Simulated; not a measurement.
Question: Bk5+, configuration [Rn] 5f5 7s1 (not the ground configuration). Method: scalar-relativistic Kohn-Sham, PBEsol, spin-polarised, spherical densities, finite nucleus; open shells are filled with parallel spins first (spin-orbit coupling, left out, can overturn this in heavy ions); Fermi nuclear charge, rms radius 5.82 fm (estimated from 0.836 A^(1/3) + 0.57 fm); computed with a radial shooting solver on a logarithmic mesh with Libxc functionals. Some entries of the table are withheld. Estimate them.

orbital  occ.  eigenvalue (hartree)  <r^2> (bohr^2)
1s up       1             -4854.248       0.0002248
1s down     1             -4854.247       0.0002248
2s up       1             -928.8331        0.003334
2s down     1             -928.8314        0.003334
2p up       3             -757.5150        0.003070
2p down     3             -757.5134        0.003070
3s up       1             -240.5732         0.02137
3s down     1             -240.5451         0.02137
3p up       3             -193.5930         0.02341
3p down     3             -193.5635         0.02341
3d up       5             -155.9891         0.01959
3d down     5             -155.9655         0.01958
4s up       1             -65.18707         0.09745
4s down     1             -65.16789         0.09746
4p up       3             -49.86293          0.1154
4p down     3             -49.84607          0.1154
4d up       5             -35.55952          0.1250
4d down     5             -35.54071          0.1250
4f up       7             -20.82705          0.1202
4f down     7             -20.79886          0.1201
5s up       1             -16.94376          0.4028
5s down     1             -16.85492          0.4012
5p up       3             -12.06437          0.5141
5p down     3             -11.95229          0.5118
5d up       5              -7.21459          0.6880
5d down     5              -7.08431          0.6858
6s up       1              -4.44864             (1)
6s down     1              -4.33484             (2)
6p up       3              -3.13399             (3)
6p down     3              -3.04543             (4)
5f up       5              -2.70283           1.267
5f down     0              -2.57143           1.291
7s up       1              -1.69035           7.340
7s down     0              -1.62349           7.426

Answer: 
(1) 6s up <r^2> (bohr^2): 1.758
(2) 6s down <r^2> (bohr^2): 1.780
(3) 6p up <r^2> (bohr^2): 2.503
(4) 6p down <r^2> (bohr^2): 2.536

Timing: the calculation behind this needed 0.39 s of wall time on one thread (processor not recorded).
